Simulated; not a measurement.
`[F][Zn][BH][SiH3]` + `C1[SiH2][AsH]1` → `[SiH3][As]1C[SiH2]1` + `[BH2][Zn][F]` at 600 K and 1 bar (cleavage of the Si–B bond).

Isolated molecules relaxed with PBE0-D4/def2-TZVP; ΔE leaves out vibrations. CCSD(T)/CBS is the MP2 limit (def2-TZVPP, def2-QZVPP) plus CCSD(T) − MP2 in def2-TZVPP, frozen cores. For As outer-core shells are correlated without core-valence functions, which leaves a few kJ/mol of doubt a bond. Scalar relativity is left out up to krypton. One conformer a species, not always the lowest.

| species | CCSD(T)/CBS energy (Eh) | H − E (kJ/mol) | S (J/(mol·K)) |
| --- | --- | --- | --- |
| `[F][Zn][BH][SiH3]` | -2194.43736 | 157.6 | 438.7 |
| `C1[SiH2][AsH]1` | -2565.12158 | 180.5 | 367.7 |
| `[SiH3][As]1C[SiH2]1` | -2855.41741 | 247.9 | 455.5 |
| `[BH2][Zn][F]` | -1904.16040 | 93.4 | 334.4 |

H − E and S are ideal-gas, rigid-rotor, harmonic terms from PBE0-D4/def2-TZVP, for one conformer and one mirror image of each species. 1 Eh = 2625.50 kJ/mol, R = 8.31446 J/(mol·K).

Q: By hand: ΔE, ΔH, ΔS and ΔG.

A: ΔE = (-2855.41741) + (-1904.16040) − (-2194.43736) − (-2565.12158) = -0.01887 Eh = -49.5 kJ/mol. Δ(H − E) = 247.9 + 93.4 − 157.6 − 180.5 = 3.2, so ΔH = -46.3 kJ/mol. ΔS = 455.5 + 334.4 − 438.7 − 367.7 = -16.5 J/(mol·K). ΔG = -46.3 − 600 × (-16.5)/1000 = -36.4 kJ/mol.

Q: By hand: the equilibrium constant, and the temperature at which ΔG would vanish if ΔH and ΔS stayed fixed.

A: log₁₀ K = −ΔG/(RT ln 10) = 3.2. ΔG = 0 at ΔH/ΔS = 2806 K, far beyond where these terms or the molecules hold.

ΔH outweighs TΔS. A doubt of 5 kJ/mol in ΔE shifts log₁₀ K by 0.4 here. Other conformers and mirror images would add mixing entropy, several J/(mol·K) or more a flexible species. These are equilibria of isolated gas molecules and say nothing of rates. Largest T1 diagnostic: 0.016 (customary marks: 0.02 for closed shells, 0.045 for open ones).

Wall times of runs on species here (5 to 11 atoms): PBE0-D4/def2-TZVPP single point (4 runs), 1.4 to 4.1 s each; MP2/def2-QZVPP single point (2 runs), 17 to 23 s each; PBE0-D4/def2-TZVP relaxation (4 runs), 10 to 93 s each; CCSD(T)/def2-TZVPP single point (2 runs), 52 s to 2.4 min each; PBE0-D4/def2-TZVP vibrational analysis (4 runs), 37 s to 2.7 min each. They ran on 2 to 4 threads of Arm Neoverse N1 or Arm Neoverse V2. The hosts were shared with other jobs. The program was a development build.
